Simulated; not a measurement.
Ac46+, configuration [Kr] 4d7.

All-electron calculation, scalar-relativistic Kohn-Sham, SCAN, spin-polarised, spherical densities, finite nucleus; open shells are filled with parallel spins first (spin-orbit coupling, left out, can overturn this in heavy ions); meta-GGA in the generalised Kohn-Sham scheme; Fermi nuclear charge, rms radius 5.6697 fm. Program: a radial shooting solver on a logarithmic mesh with Libxc functionals.

Energy parts (eV):
| part | energy |
|---|---|
| total | -660713.75 |
| kinetic | 772200.34 |
| electron-nucleus | -1566523.03 |
| Hartree | 143321.94 |
| exchange-correlation | -9713.00 |

Orbitals (lengths in bohr, moments of r in powers of bohr):
orbital	occ.	eigenvalue (eV)	<r^2>	<r^4>
1s up	1	-109284.4	0.0002873	2.336e-07
1s down	1	-109284.1	0.0002873	2.335e-07
2s up	1	-21986.38	0.004306	0.00003241
2s down	1	-21983.38	0.004306	0.00003242
2p up	3	-18816.41	0.003788	0.00002861
2p down	3	-18813.30	0.003788	0.00002861
3s up	1	-7087.144	0.02711	0.001102
3s down	1	-7085.015	0.02709	0.001100
3p up	3	-6190.367	0.02856	0.001267
3p down	3	-6187.881	0.02854	0.001263
3d up	5	-5385.218	0.02361	0.0009578
3d down	5	-5381.491	0.02359	0.0009557
4s up	1	-3144.630	0.1112	0.01720
4s down	1	-3131.800	0.1113	0.01726
4p up	3	-2820.363	0.1225	0.02115
4p down	3	-2807.942	0.1228	0.02124
4d up	5	-2499.873	0.1235	0.02225
4d down	2	-2487.537	0.1237	0.02236

The highest occupied level is 4d down at -2487.5 eV. The spin density at the nucleus is 14.55 e/bohr^3 (1s -14.32, 2s -23.27, 3s 15.22, 4s 36.92). The density falls to 0.001 e/bohr^3 at r = 0.92 bohr. Summed over all electrons, <r^2> = 2.317 bohr^2, which gives a Langevin (diamagnetic) susceptibility term of -1.83 x 10^-6 cm^3/mol.

The run behind this took 0.16 s of wall time on one thread (processor not recorded).
